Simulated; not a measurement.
Input (B2PLYP/def2-TZVPD):

Input:
```yaml
crystal:
  periodic: [false, false, false]
  atoms:
    - {symbol: I, position_ang: [0.00000000, 0.00000000, 0.00000000]}
basis:
  gaussian:
    orbitals: def2-TZVPD
hamiltonian:
  xc: {name: B2PLYP}
total_charge: -1
magnetization: {spin_polarized: false}
correlation: {electrons: outside_noble_gas}
scf: {lower_state_search: full}
```

Output:

```
WARN dft: RAYON_NUM_THREADS=1 ignored (pool sized by the plan → 1); use --threads N
Functional definition: B2PLYP
integrals: 0.01 GiB planned
364 factors; integrals over basis functions are off by at most 1.8e-4 eV
mean field: 0.12 GiB planned
mean field evaluation 1: about -8094.2948 eV, gradient 1.6e1 eV
mean field evaluation 2: about -8094.2955 eV, gradient 1.6e1 eV
mean field evaluation 4: about -8094.7884 eV, gradient 5.0e-1 eV
mean field evaluation 8: about -8094.7892 eV, gradient 3.1e-4 eV
mean field -8094.78922790 eV, -297.4780172800 hartree, gradient 9.8e-7 eV, S^2 0.000000; 0 other end points of the search recorded, 0 dependent functions left out
9 core orbitals not correlated
reference -8094.78932275 eV, -297.4780207659 hartree; 4, 4 occupied and 46, 46 virtual orbitals, 364 factors
second order -4.80882118 eV of doubles, -0.00000000 eV of singles
Total energy: -8096.08770447 eV, -297.5257354140 hartree
```
